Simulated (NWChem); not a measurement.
|  | SMILES | formula | geometry optimised at |
|---|---|---|---|
| A | C[Se][SiH3] | CH6SeSi | B3LYP/6-31G* (spherical d) |
| B | CO[SiH3] | CH6OSi | B3LYP/6-31G* (spherical d) |
| C | [OH][Pb][OH] | PbH2O2, singlet | PBE0/def2-SVP |
| D | [CH3][Mg][SiH3] | CH6MgSi | B3LYP/6-31G* (spherical d) |

Rank by static isotropic polarisability, lowest first, as NWChem gives it at B3LYP/def2-SVPD; def2 core potentials past Kr. Flexible species stand in one conformer each, which need not be the lowest.

B (45.8 bohr³), C (52.0 bohr³), A (72.7 bohr³), D (81.3 bohr³)
